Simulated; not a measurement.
Values are calculated unless marked as measured or tabulated.
Spin polarisation of the 5d3 shell in W3+. Start: [Xe] 4f14 5d(up 1.5, down 1.5); electrons of 5d are moved from spin down to spin up, other shells keep equal spins. Level of theory: non-relativistic Kohn-Sham, r2SCAN, spin-polarised, spherical densities, point nucleus; meta-GGA in the generalised Kohn-Sham scheme (a radial shooting solver on a logarithmic mesh with Libxc functionals). Estimate the energy gained and the exchange splitting at a moment of 3 Bohr magnetons.

Answer. At moment 3 the spin-polarisation energy is -2.367 eV and the 5d exchange splitting 3.422 eV, that is 1.141 eV per Bohr magneton; E = -I m^2/4 would give I = 1.052 eV.

Cost: of two timed runs behind this, the shorter took 0.28 s of wall time and the longer 0.31 s, on one thread (processor not recorded).
